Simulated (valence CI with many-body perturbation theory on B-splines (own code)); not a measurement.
# Sensitivity of CI+MBPT for Mt XLV

Calculated by valence CI with perturbative core correlation (CI+MBPT): five valence electrons over a frozen Dirac-Fock core [Kr] 4d10 4f14, a basis of 6 s, 6 p, 5 d, 3 f, 1 g functions for each j, with the one-electron correlation potential Σ1, the two-electron term Σ2, the three-electron term Σ3, Breit, model QED; selected CI, second order for the rest, scaled by the run's own slope (own B-spline code, finite nucleus).

No measured spectrum was set against this ion. As an estimate, large intervals hold to a few tenths of a per cent, small ones and those within an open d or f shell to about a per cent. The list stops below the first excitations out of the core. The start configuration was taken from a lighter ion of the sequence.

The reference run has the lowest level (5s^2 5p1/2^2 5p3/2) J=3/2 and an ionisation energy of 1776.42 eV. Its largest variational space holds 9999 state functions.

Levels are named by their leading jj configuration (3d3/2^4 stands for four electrons in 3d with j = 3/2), which in mixed levels can hold well under half, so a name can repeat and another be missing.

Changed runs:
A. scale of Σ1 1 → 0; cutoff of virtual states (hartree) 23762 → 15960
B. logarithmic knot step 0.27 → 0.4; orbitals per symmetry with explicit Σ2 and valence Breit (the others get mean screening factors) 5 → 7
C. scale of Σ1 1 → 1.1
D. Davidson iteration limit 60 → 3 (bad on purpose)

Excitation energies of the reference run in cm⁻¹, and shifts in cm⁻¹:

```
                     Level  Reference      A       B      C  D
(5s^2 5p1/2^2 5d3/2) J=3/2    1288300  -1373     -73   +137  0
(5s^2 5p1/2^2 5d5/2) J=5/2    1641430  -3049     -78   +305  0
(5s^2 5p1/2 5p3/2^2) J=3/2    1749700  -8541    -100   +855  0
(5s^2 5p1/2 5p3/2^2) J=5/2    1783880  -8538    -101   +855  0
(5s^2 5p1/2 5p3/2^2) J=1/2    1831180  -8563    -100   +857  0
(5s 5p1/2^2 5p3/2^2) J=5/2    2603580  -7865    -214   +787  0
(5s 5p1/2^2 5p3/2^2) J=1/2    2705310  -7936    -214   +794  0
(5s 5p1/2^2 5p3/2^2) J=3/2    2712400  -7963    -206   +797  0
    Ionisation energy (eV)    1776.42  -2.38  -0.027  +0.24  0
```

Run D: The Davidson iterations stopped at their limit.

Timing: 5 timed runs behind this (1 unconverged or failed) lasted 63 to 79 s of wall time each (median 78 s), on one thread of Arm Neoverse V1. The hosts were shared with other jobs, which can slow a run.
